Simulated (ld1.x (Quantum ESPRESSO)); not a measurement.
Pseudopotential generation for Sm (Z = 62): TM, revPBE, scalar-relativistic.

Input for ld1.x (Quantum ESPRESSO) 7.5:

```
&input
   title='Sm', zed=62., rel=1, dft='REVPBE', iswitch=3,
   config='[Xe] 4f6 5d1 6s1 6p0',
   nld=4, rlderiv=3.85, eminld=-5.0, emaxld=5.0, deld=0.02
 /
 &inputp
   pseudotype=2, tm=.true., lloc=-1, rcloc=3.45,
   nlcc=.true., new_core_ps=.true., rcore=1.25,
   file_pseudopw='Sm.UPF', file_wfcaegen='ae.wfc', file_wfcncgen='nc.wfc', file_beta='beta', file_chi='chi'
 /
4
5S  1  0   2.00   0.00  1.90  1.90  0.0
5P  2  1   6.00   0.00  1.95  1.95  0.0
5D  3  2   1.00   0.00  3.55  3.55  0.0
4F  4  3   6.00   0.00  1.25  1.25  0.0
 &test
   configts(1)='4f6 5s2 5p6 5d1 6s1 6p0'
 /
```

Command:

```bash
ld1.x < Sm.in > Sm.out
```

Resulting log (shortened: banner, matrices, multipoles, cross overlaps and the repeated all-electron block are left out):

```
Program LD1 v.7.5
     --------------------------- All-electron run ----------------------------

     Sm
     scalar relativistic calculation

     atomic number is 62.00
     dft =REVPBE   lsd =0 sic =0 latt =0  beta=0.20 tr2=1.0E-14
     Exchange-correlation= REVPBE
                           (   1   4   4   4   0   0   0)
     mesh =1259 r(mesh) =  99.27220 a.u. xmin = -7.00 dx = 0.01250
     1 Ry =  13.60569312 eV, c = 137.03599908

     n l     nl                  e(Ry)          e(Ha)          e(eV)
     1 0     1S 1( 2.00)     -3430.9709     -1715.4855    -46680.7376
     2 0     2S 1( 2.00)      -560.5947      -280.2974     -7627.2797
     2 1     2P 1( 6.00)      -499.9984      -249.9992     -6802.8247
     3 0     3S 1( 2.00)      -122.7747       -61.3873     -1670.4348
     3 1     3P 1( 6.00)      -103.8364       -51.9182     -1412.7664
     4 0     4S 1( 2.00)       -24.3428       -12.1714      -331.2008
     4 1     4P 1( 6.00)       -18.1206        -9.0603      -246.5436
     3 2     3D 1(10.00)       -78.2237       -39.1119     -1064.2883
     5 0     5S 1( 2.00)        -3.0999        -1.5499       -42.1758
     5 1     5P 1( 6.00)        -1.6332        -0.8166       -22.2203
     4 2     4D 1(10.00)        -9.3952        -4.6976      -127.8282
     4 3     4F 1( 6.00)        -0.1065        -0.0533        -1.4496
     5 2     5D 1( 1.00)        -0.0802        -0.0401        -1.0905
     6 0     6S 1( 1.00)        -0.2326        -0.1163        -3.1649
     6 1     6P 1( 0.00)        -0.0768        -0.0384        -1.0454

     final scf error:  4.6E-15 reached in  40 iterations

     Etot =  -20854.858760 Ry,  -10427.429380 Ha, -283744.808414 eV

     Ekin =   22294.384164 Ry,   11147.192082 Ha,  303330.549305 eV
     Encl =  -50774.552075 Ry,  -25387.276038 Ha, -690822.973991 eV
     Eh   =    8096.474349 Ry,    4048.237174 Ha,  110158.145367 eV
     Exc  =    -471.165198 Ry,    -235.582599 Ha,   -6410.529094 eV

     normalization and overlap integrals

     s(1S/1S) =  1.000000  <r> =   0.0227  <r2> =    0.0007  r(max) =   0.0144
     s(2S/2S) =  1.000000  <r> =   0.0970  <r2> =    0.0111  r(max) =   0.0819
     s(2P/2P) =  1.000000  <r> =   0.0855  <r2> =    0.0089  r(max) =   0.0662
     s(3S/3S) =  1.000000  <r> =   0.2549  <r2> =    0.0742  r(max) =   0.2341
     s(3P/3P) =  1.000000  <r> =   0.2533  <r2> =    0.0743  r(max) =   0.2283
     s(4S/4S) =  1.000000  <r> =   0.5791  <r2> =    0.3783  r(max) =   0.5408
     s(4P/4P) =  1.000000  <r> =   0.6131  <r2> =    0.4275  r(max) =   0.5615
     s(3D/3D) =  1.000000  <r> =   0.2310  <r2> =    0.0627  r(max) =   0.1869
     s(5S/5S) =  1.000000  <r> =   1.4125  <r2> =    2.2466  r(max) =   1.2654
     s(5P/5P) =  1.000000  <r> =   1.6677  <r2> =    3.1688  r(max) =   1.4339
     s(4D/4D) =  1.000000  <r> =   0.6704  <r2> =    0.5216  r(max) =   0.5903
     s(4F/4F) =  1.000003  <r> =   1.0320  <r2> =    1.5427  r(max) =   0.6129
     s(5D/5D) =  1.000000  <r> =   3.7746  <r2> =   18.7362  r(max) =   2.2208
     s(6S/6S) =  1.000000  <r> =   4.5040  <r2> =   23.2035  r(max) =   3.8014
     s(6P/6P) =  1.000000  <r> =   6.6718  <r2> =   51.8654  r(max) =   5.2612

     ------------------------ End of All-electron run ------------------------

     --------------------- Generating NC pseudopotential ---------------------

      Generating local potential from pseudized AE potential:
      Matching radius rcloc =   3.4500

      Local pseudo, rcloc= 3.483 Estimated cut-off energy=     1.98 Ry

      Computing core charge for nlcc:

       r > 1.27 : true rho core
      Core charge pseudized with two Bessel functions
      Integrated core pseudo-charge :  11.00

      Wfc   5S  rcut= 1.911  Using Troullier-Martins method

      Wfc   5P  rcut= 1.960  Using Troullier-Martins method

      Wfc   5D  rcut= 3.571  Using Troullier-Martins method

      Wfc   4F  rcut= 1.250  Using Troullier-Martins method

     ------------------- End of pseudopotential generation -------------------

     Computing logarithmic derivative in   3.87341
     Computing logarithmic derivative in   3.87341
     Computing the partial wave expansion
     R is outside the sphere for l=    0 j= 0.00
     R is outside the sphere for l=    1 j= 0.00
     R is outside the sphere for l=    2 j= 0.00
     R is outside the sphere for l=    3 j= 0.00

     ---------------------- Testing the pseudopotential ----------------------

     Sm
     scalar relativistic calculation

     atomic number is 62.00   valence charge is 16.00
     dft =REVPBE   lsd =0 sic =0 latt =0  beta=0.20 tr2=1.0E-14
     mesh =1259 r(mesh) =  99.27220 xmin = -7.00 dx = 0.01250

     n l     nl             e AE (Ry)        e PS (Ry)    De AE-PS (Ry)
     4 3     4F   1( 6.00)       -0.10654       -0.10652       -0.00002
     1 0     5S   1( 2.00)       -3.09986       -3.09987        0.00000
     2 1     5P   1( 6.00)       -1.63316       -1.63317        0.00001
     3 2     5D   1( 1.00)       -0.08015       -0.08015       -0.00000
     2 0     6S   1( 1.00)       -0.23262       -0.22263       -0.00999  !
     3 1     6P   1( 0.00)       -0.07684       -0.07348       -0.00336

     eps = 5.6E-15  iter = 16

     Etot =  -20854.858760 Ry,  -10427.429380 Ha, -283744.808414 eV
     Etotps =  -182.746104 Ry,     -91.373052 Ha,   -2486.387412 eV

     Ekin =     167.646440 Ry,      83.823220 Ha,    2280.946020 eV
     Encl =    -303.070754 Ry,    -151.535377 Ha,   -4123.487678 eV
     Ehrt =     147.834594 Ry,      73.917297 Ha,    2011.392117 eV
     Ecxc =     -46.291279 Ry,     -23.145640 Ha,    -629.824937 eV
     (Ecc =     -21.580178 Ry,     -10.790089 Ha,    -293.613273 eV)
     Epseu=    -148.865105 Ry,     -74.432552 Ha,   -2025.412934 eV

     ---------------------- End of pseudopotential test ----------------------
```

ld1.x takes every shell without a wave as core, so the model core holds the 6s electrons as well and exchange and correlation see them twice. This cancels in the reference configuration, but the file is broken for other ones, and its errors say nothing about a proper core correction.

Generation and configuration tests took about 3.3 s on one core of a shared server CPU.
